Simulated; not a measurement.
Q: Charge is removed step by step from the 6d level of neutral flerovium, starting from [Rn] 5f14 6d10 7s2 7p2. Code: a radial shooting solver on a logarithmic mesh with Libxc functionals. Model: scalar-relativistic Kohn-Sham, LDA (Slater exchange, Perdew-Wang correlation), spin-unpolarised, spherical densities, point nucleus. At the starting occupation the eigenvalue is -17.253 eV. Estimate the energy to remove one whole electron from this level, the eigenvalue at the end, and how far E(n) bends from a straight line.

A: Delta-SCF 22.518 eV; final eigenvalue -28.081 eV; the deviation from the straight line is -1.356 eV at 0.5 electron removed, the largest on the grid computed. Slater's transition state (half an electron removed) gives 22.457 eV. Integrating minus the eigenvalue over the occupation (Janak's theorem) gives 22.526 eV. In this scalar-relativistic scheme the density is built from large components alone, so the theorem holds only approximately. The mean slope of the eigenvalue, de/dn, is 10.8 eV per electron.

Run times: 9 timed runs behind this took 0.21 to 0.23 s of wall time each (median 0.22 s), on one thread (processor not recorded).
